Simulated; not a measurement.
The numbers below are computed, except where a source is named.
All-electron atom: the germanium ion Ge+ in [Ar] 3d10 4s2 4p1. Code: a radial shooting solver on a logarithmic mesh with Libxc functionals. Model: Dirac Kohn-Sham, PBE, spin-unpolarised, spherical densities, point nucleus; open shells are shared between the two j in proportion to 2j + 1.

Spin-orbit splittings of the eigenvalues, e(l+1/2) - e(l-1/2), with zeta = 2 splitting/(2l+1) and mean radii in bohr:

2p: occ. 6; splitting (eV) 31.87; zeta (eV) 21.25; <r> j=l-1/2 0.1812; <r> j=l+1/2 0.1848
3p: occ. 6; splitting (eV) 4.276; zeta (eV) 2.851; <r> j=l-1/2 0.6398; <r> j=l+1/2 0.6505
3d: occ. 10; splitting (eV) 0.5857; zeta (eV) 0.2343; <r> j=l-1/2 0.7318; <r> j=l+1/2 0.7371
4p: occ. 1; splitting (eV) 0.2436; zeta (eV) 0.1624; <r> j=l-1/2 2.529; <r> j=l+1/2 2.568

The run behind this took 0.14 s on one thread (processor not recorded).
